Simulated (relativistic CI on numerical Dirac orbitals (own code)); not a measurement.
Method of calculation: Dirac-Coulomb-Breit CI, orbitals from a KLI potential per configuration, model QED (radiative potential, 1s self-energy scaled to tabulated hydrogen-like ionisation energies), unscaled Slater integrals (own radial code, finite nucleus).

CI space (outside the closed core [Kr] 4d10): 4f¹⁴5s²5p⁶5d⁷, 4f¹⁴5s²5p⁶5d⁶5f, 4f¹⁴5s²5p⁵5d⁸, 4f¹⁴5s²5p⁶5d⁶6s, 4f¹⁴5s²5p⁶5d⁶5g, 4f¹⁴5s²5p⁵5d⁷5f, 4f¹⁴5s5p⁶5d⁸, 4f¹⁴5s²5p⁶5d⁵5f6s, 4f¹⁴5s²5p⁶5d⁶6p, 4f¹⁴5s²5p⁵5d⁷5g, 4f¹⁴5s5p⁶5d⁷5f, 4f¹⁴5s²5p⁶5d⁵6s6p, 4f¹⁴5s²5p⁶5d⁶6d, 4f¹⁴5s²5p⁵5d⁷6s, 4f¹⁴5s²5p⁶5d⁶7s, 4f¹³5s²5p⁶5d⁸, 4f¹⁴5s²5p⁶5d⁵6s², 4f¹⁴5s²5p⁶5d⁴5f6s², 4f¹⁴5s²5p⁶5d⁴5g6s², 4f¹⁴5s²5p⁵5d⁵5f6s², 4f¹⁴5p⁶5d⁹, 4f¹⁴5p⁵5d¹⁰, 4f¹⁴5p⁵5d⁹5f, 4f¹⁴5p⁶5d⁸6s, 4f¹⁴5p⁵5d⁹6s, 4f¹⁴5p⁵5d⁸5f6s. Double excitations out of closed p, d and f shells are left out; levels of such configurations are missing from the list, as are those of other unlisted configurations, and high levels can miss mixing partners. These lack a partner that the ground configuration has and come out too high: 4f¹⁴5s²5p⁵5d⁷5g, 4f¹³5s²5p⁶5d⁸.

At this charge energies of transitions that change n are usually good to better than 1 %, and those within a shell (Δn = 0) to a few per cent. Terms inside the open d or f shell come out 10 to 20 % too wide with unscaled integrals.

Outline of the computed level scheme of Ds XXXVI. Lowest level of each configuration: 4f¹⁴5s²5p⁶5d⁷ ⁴F9/2 at 0.000 eV; 4f¹⁴5s²5p⁵5d⁸ ⁴F°9/2 at 194.034 eV; 4f¹⁴5s²5p⁶5d⁶5f ⁴F°7/2 at 195.592 eV.

Some strong electric-dipole decays among the lowest 45 levels: 4f¹⁴5s²5p⁶5d⁶5f ⁴F°7/2 → 4f¹⁴5s²5p⁶5d⁷ ⁴F9/2 (2.5e+11 s⁻¹); 4f¹⁴5s²5p⁶5d⁶5f ²F°7/2 → 4f¹⁴5s²5p⁶5d⁷ ⁴F9/2 (5.2e+10 s⁻¹); 4f¹⁴5s²5p⁵5d⁸ ²P°3/2 → 4f¹⁴5s²5p⁶5d⁷ ²P3/2 (3.1e+10 s⁻¹); 4f¹⁴5s²5p⁵5d⁸ ⁴F°9/2 → 4f¹⁴5s²5p⁶5d⁷ ⁴F9/2 (3.0e+10 s⁻¹); 4f¹⁴5s²5p⁶5d⁶5f ²D°3/2 → 4f¹⁴5s²5p⁶5d⁷ ²D5/2 (2.6e+10 s⁻¹); 4f¹⁴5s²5p⁵5d⁸ ²D°5/2 → 4f¹⁴5s²5p⁶5d⁷ ²D5/2 (2.6e+10 s⁻¹); 4f¹⁴5s²5p⁵5d⁸ ²D°5/2 → 4f¹⁴5s²5p⁶5d⁷ ²P3/2 (2.0e+10 s⁻¹); 4f¹⁴5s²5p⁶5d⁶5f ²F°5/2 → 4f¹⁴5s²5p⁶5d⁷ ²D5/2 (1.6e+10 s⁻¹).

LS names give the leading component of a level, which can be under half, so a name can repeat, a term be missing and a line seem to break the LS rules.

The calculation behind this took 9.3 s of wall time on one thread of Intel Xeon 6975P-C (Granite Rapids). The host was shared, so the time is rough.
